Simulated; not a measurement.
Harmonic frequencies (cm⁻¹) at PBE0-D4/def2-TZVP from the program: 113, 159, 195, 209, 430, 627, 669, 694, 721, 824, 852, 1269, 1445, 1448, 2185, 3070, 3166, 3172.

Problem. Which molecule is it?
A. `[CH3][Ge]([Cl])([Cl])[Cl]`
B. `[GeH3][GeH3]`
C. `[OH][Ge]([OH])([F])[F]`
D. `[CH3][GeH]([F])[Cl]`

Solution. D.

Wall-clock times of runs on species here: PBE0-D4/def2-TZVP vibrational analysis (4 runs), 68 s to 2.7 min each. They ran on 2 to 4 threads of Arm Neoverse V1 (where recorded). Some shared hosts; development build.
